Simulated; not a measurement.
def2 core potentials replace the inner electrons of Sn.

B3LYP has the VWN-RPA correlation part, as in Gaussian. 

Z-matrix (Å, degrees):
```
Sn
O 1 2.0021
Sn 2 1.9910 1 118.84
O 3 1.9945 2 104.99 1 -54.78
O 3 1.9948 2 104.84 1 55.13
Sn 5 1.9948 3 118.11 2 -54.72
O 6 1.9908 5 104.84 3 54.72
O 6 1.9945 7 104.98 1 54.77
Sn 8 1.9955 6 118.18 7 -54.76
O 9 1.9876 8 104.81 6 54.80
H 6 1.7009 7 114.19 1 179.87
H 3 1.7009 2 114.17 1 -179.87
H 9 1.7011 10 114.59 1 -179.99
C 1 2.1457 2 117.28 3 174.60
H 14 1.1019 1 107.35 2 60.57
C 14 1.5363 15 110.74 1 -122.93
H 16 1.1001 14 113.20 15 45.83
H 16 1.1030 17 107.39 14 -121.20
C 14 1.5375 15 110.95 16 -114.09
H 19 1.1000 14 112.93 15 -43.77
H 19 1.1024 20 107.27 14 120.89
C 16 1.5446 17 113.38 18 -121.87
H 22 1.1003 16 111.66 17 86.45
H 22 1.1013 23 106.80 16 119.95
C 19 1.5494 20 113.29 21 121.57
H 25 1.1002 19 111.08 20 -93.27
H 25 1.1007 26 106.71 19 -120.35
```
Charge 0, multiplicity 1.

### Question
What LUMO, HOMO, HOMO–LUMO gap, dipole moment and total energy does B3LYP-D3(BJ)/def2-SVP run with an electronic-structure code give?

### Answer

The LUMO is -1.92 eV and the HOMO is -7.62 eV. The HOMO–LUMO gap is 5.70 eV. The dipole moment is 2.29 D. The total energy comes out as -1506.2929 Ha.
